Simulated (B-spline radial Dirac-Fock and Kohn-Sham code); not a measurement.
The computed values come from a radial B-spline solver: Dirac-Fock energy differences between relaxed states, corrected for Breit and QED terms. No correlation.

Question: Identify the element and charge state from the binding energies below (tabulated ground configuration; the least bound level is included).

```tsv
level	binding energy (eV)
K	163766.8
L1	40162.8
L2	39341.6
L3	32379.5
```

Answer: Lr⁹³⁺: Z = 103 with 10 electrons, [He] 2s2 2p6. The hydrogen-like estimate √(E/Ry) = 109.7 for the K level lies 6.7 above Z (screening lowers it, relativity raises it); the outermost level, at 32379.5 eV, fixes the charge.
